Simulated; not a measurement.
A further run on (ZnSe)6 prism (Zn₆Se₆).

```yaml
crystal:
  periodic: [false, false, false]
  atoms:
    - {symbol: Se, position_ang: [-0.443588, -2.482807, -1.590478]}
    - {symbol: Se, position_ang: [-2.713291, 1.189385, -0.335013]}
    - {symbol: Se, position_ang: [1.402328, 1.584891, -2.100227]}
    - {symbol: Se, position_ang: [2.713292, -1.189386, 0.335001]}
    - {symbol: Se, position_ang: [-1.402335, -1.584892, 2.100221]}
    - {symbol: Se, position_ang: [0.443590, 2.482811, 1.590475]}
    - {symbol: Zn, position_ang: [1.232512, -0.766920, -1.655388]}
    - {symbol: Zn, position_ang: [-1.900143, -1.068072, -0.311874]}
    - {symbol: Zn, position_ang: [-0.495070, 2.028575, -0.699917]}
    - {symbol: Zn, position_ang: [1.900136, 1.068074, 0.311893]}
    - {symbol: Zn, position_ang: [0.495073, -2.028581, 0.699915]}
    - {symbol: Zn, position_ang: [-1.232497, 0.766932, 1.655392]}
basis:
  gaussian: {orbitals: cc-pVTZ-PP, fitting: {mean_field: def2-universal-jkfit}}
hamiltonian: {xc: {name: r2SCANh}}
scf: {omitted_lower_state_checks: [starts]}
output: {forces: true}
```

```sh
$ dft run in.yaml --threads 2 --pin off --events-out ev --progress --plain --max-ram 22528MiB --backend cuda --devices 0, --max-vram 18GiB
```

It prints (some lines left out):

```
Functional definition: r2SCANh
3180 factors; integrals over basis functions are off by at most 6.8e-1 eV
mean field evaluation 1: about -97977.3845 eV, gradient 9.3e1 eV
mean field evaluation 2: about -97945.8789 eV, gradient 2.1e2 eV
mean field evaluation 4: about -97987.6857 eV, gradient 1.1e1 eV
mean field evaluation 8: about -97987.9289 eV, gradient 3.7e-1 eV
mean field evaluation 16: about -97987.9290 eV, gradient 1.4e-4 eV
mean field -97987.92901611 eV, -3600.9899727384 hartree, gradient 5.3e-6 eV, S^2 0.000000; 0 other end points of the search recorded, 0 dependent functions left out
reference -97987.92903194 eV, -3600.9899733201 hartree; 132, 132 occupied and 480, 480 virtual orbitals, 3180 factors
Total energy: -97987.92903194 eV, -3600.9899733201 hartree
Atom 0 at    -0.443588    -2.482807    -1.590478 Å, force     0.050639     0.204168     0.164184 eV/Å
Atom 1 at    -2.713291     1.189385    -0.335013 Å, force     0.239390    -0.101164     0.059833 eV/Å
Atom 2 at     1.402328     1.584891    -2.100227 Å, force    -0.102568    -0.133934     0.206754 eV/Å
Atom 3 at     2.713292    -1.189386     0.335001 Å, force    -0.239359     0.101204    -0.059754 eV/Å
Atom 4 at    -1.402335    -1.584892     2.100221 Å, force     0.102623     0.134001    -0.206702 eV/Å
Atom 5 at     0.443590     2.482811     1.590475 Å, force    -0.050624    -0.204066    -0.164104 eV/Å
Atom 6 at     1.232512    -0.766920    -1.655388 Å, force    -0.062856     0.016469    -0.094857 eV/Å
Atom 7 at    -1.900143    -1.068072    -0.311874 Å, force    -0.027919     0.020013    -0.109502 eV/Å
Atom 8 at    -0.495070     2.028575    -0.699917 Å, force    -0.043823    -0.014446    -0.105393 eV/Å
Atom 9 at     1.900136     1.068074     0.311893 Å, force     0.027989    -0.020085     0.109379 eV/Å
Atom 10 at     0.495073    -2.028581     0.699915 Å, force     0.043774     0.014440     0.105341 eV/Å
Atom 11 at    -1.232497     0.766932     1.655392 Å, force     0.062734    -0.016599     0.094822 eV/Å
Dipole moment:     0.000011     0.000012     0.000026 e Å
Checks for a lower state left out: starts
```

Hardware: 2 threads of AMD EPYC 7R13 on a shared host and a share (18 GiB) of an NVIDIA H100 80GB HBM3. Wall time 8.6 s, peak host memory 1.9 GiB.
